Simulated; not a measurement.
Values are calculated unless marked as measured or tabulated.
Species: In+. Configuration: [Kr] 4d9.5 5s2 5p0.5 (fractional occupations, a model configuration). Level of theory: scalar-relativistic Kohn-Sham, SCAN, spin-unpolarised, spherical densities, finite nucleus; meta-GGA in the generalised Kohn-Sham scheme; Fermi nuclear charge, rms radius 4.6156 fm (a radial shooting solver on a logarithmic mesh with Libxc functionals).

Normalised radial functions P(r) = r R(r), r in bohr:

r              4p
0.001594   0.0021
0.002127   0.0034
0.002836   0.0057
0.003813   0.0096
0.005086   0.0160
0.006838   0.0267
0.009121   0.0435
0.01226    0.0708
0.01636    0.1111
0.02181    0.1685
0.02933    0.2462
0.03912    0.3328
0.05259    0.4089
0.07014    0.4255
0.09355    0.3264
0.1258     0.0622
0.1678    -0.3087
0.2255    -0.6151
0.3008    -0.5811
0.4012    -0.0971
0.5394     0.6487
0.7195     1.1461
0.9673     1.1122
1.29       0.7068
1.735      0.2958
2.314      0.0834
3.086      0.0139
4.149      0.0011
5.533      0.0000
7.439      0.0000
9.922      0.0000

4p: eigenvalue -91.473 eV, 2 radial nodes at r = 0.132, 0.418 bohr, <r> = 0.919 bohr, 90 % of the charge inside 1.35 bohr.

The calculation behind this took 0.18 s of wall time on one thread (processor not recorded).
